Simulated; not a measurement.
The magnesium ion Mg+, configuration [Ne] 3s1.

Method: scalar-relativistic Kohn-Sham, PBEsol, spin-unpolarised, spherical densities, point nucleus; computed with a radial shooting solver on a logarithmic mesh with Libxc functionals.

Energy parts (eV):
part                      energy
total                  -5430.013
kinetic                 5435.254
electron-nucleus      -12943.750
Hartree                 2505.491
exchange-correlation    -427.008

Orbitals (lengths in bohr, moments of r in powers of bohr):
| orbital | occ. | eigenvalue (eV) | <r^4> | <1/r> | <r^2> |
|---|---|---|---|---|---|
| 1s | 2 | -1265.843 | 0.001383 | 11.61 | 0.02306 |
| 2s | 2 | -88.6563 | 0.6569 | 2.098 | 0.5860 |
| 2p | 6 | -55.6028 | 0.8743 | 1.958 | 0.6074 |
| 3s | 1 | -11.3103 | 134.9 | 0.4748 | 9.062 |

The highest occupied level is 3s at -11.310 eV. The density falls to 0.001 e/bohr^3 at r = 3.82 bohr. Summed over all electrons, <r^2> = 13.92 bohr^2, which gives a Langevin (diamagnetic) susceptibility term of -11 x 10^-6 cm^3/mol. For comparison, the ionisation energy in NIST's Atomic Spectra Database is 15.035 eV (measured). In exact Kohn-Sham theory the highest level is minus the ionisation energy, but local and semilocal functionals leave it too shallow, through self-interaction and a potential that decays too fast; potentials with the right tail come closer.

Beside tabulated values, note that spin-unpolarised runs miss the spin-polarisation part of the exchange energy of open shells.

Timing: the run behind this took 0.05 s (wall time) on one thread (processor not recorded).
